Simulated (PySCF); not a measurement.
NICS in rings of unrelated molecules.

NICS is the negative of the GIAO shielding at a point without a nucleus: at the ring centre (0) and 1 Å above and below it (1); zz is the component along the ring normal. Level: GIAO PBE0/pcSseg-1 (PySCF, non-relativistic, gas phase) on the GFN2-xTB geometries, one conformer each. Atom numbers follow the mapped SMILES.

Question: Order these rings by mean NICS(1)zz, lowest (most negative) first (ppm).
A. ring C2–C3–O4–N5–C6 in `[F:1][c:2]1[cH:3][o:4][n:5][c:6]1[CH:7]1[CH2:8][CH2:9]1`
B. ring C6–C7–C8 in `[CH:1]#[C:2][C:3](=[O:4])[CH2:5][CH:6]1[CH2:7][CH2:8]1`
C. ring C6–C7–C8–C9–S10 in `[CH2:1]=[CH:2][PH+:3]([CH:4]=[CH2:5])[c:6]1[cH:7][cH:8][cH:9][s:10]1` (charge +1)
D. ring C2–C3–C4–C5–N6 in `[O:1]=[C:2]1[CH2:3][CH2:4][CH2:5][N:6]1[CH:7]1[CH2:8][SiH2:9][CH2:10]1`
E. ring C4–C5–C6–C7–C9–C10 in `[CH3:1][CH2:2][CH2:3][c:4]1[cH:5][cH:6][c:7]([SH:8])[cH:9][cH:10]1`
F. ring C2–C3–C4–C5–O9 in `[CH3:1][C:2]1=[CH:3][CH2:4][C@@:5]([F:6])([C:7]#[N:8])[O:9]1`
G. ring Si5–C6–C7–O8–C9–C10 in `[CH3:1][C:2](=[O:3])[NH:4][SiH:5]1[CH2:6][CH2:7][O:8][CH2:9][CH2:10]1`

Answer: C (-27.4), E (-25.8), A (-24.3), B (-22.4), F (-3.7), D (-2.2), G (3.1).

| SMILES | ring | NICS(0) | NICS(1) | NICS(1)zz | HOMA | rms pucker (Å) | ring atoms with four or more neighbours |
| --- | --- | --- | --- | --- | --- | --- | --- |
| C=C[PH+](C=C)c1cccs1 | 5-membered ring with S; formal bonds all aromatic | -12.2 | -11.6 | -27.4 | 0.86 | 0.00 | 0 |
| CCCc1ccc(S)cc1 | 6-membered carbocycle; formal bonds all aromatic | -8.2 | -10.5 | -25.8 | 1.00 | 0.00 | 0 |
| Fc1conc1C1CC1 | 5-membered ring with N and O; formal bonds all aromatic | -12.8 | -10.5 | -24.3 | 0.61 | 0.00 | 0 |
| C#CC(=O)CC1CC1 | 3-membered carbocycle; formal bonds all single | -43.4 | -8.4 | -22.4 | – | 0.00 | 3 |
| CC1=CC[C@@](F)(C#N)O1 | 5-membered ring with O; formal bonds 1 double, 4 single | -4.8 | -3.3 | -3.7 | – | 0.04 | 2 |
| O=C1CCCN1C1C[SiH2]C1 | 5-membered ring with N; formal bonds all single | -5.2 | -3.2 | -2.2 | – | 0.13 | 3 |
| CC(=O)N[SiH]1CCOCC1 | 6-membered ring with O and Si; formal bonds all single | -1.9 | -1.8 | 3.1 | – | 0.24 | 5 |

NICS(0) gives another order. The isotropic NICS(1) ties some rings at the printed digit and otherwise keeps the order. HOMA uses Krygowski's 1993 parameters; it is left out where a ring has a four-coordinate atom, a triple bond, no multiple bond or a kind of bond without parameters. NICS(1) and NICS(1)zz are means over the two faces.

Time and hardware: 7 timed runs behind this (PBE0/pcSseg-1 NMR shielding; inputs of 15 to 23 atoms) took 23 to 96 s of wall time each (median 55 s), on one thread of various Arm Neoverse processors (where recorded). Some hosts were shared, so the times are rough.
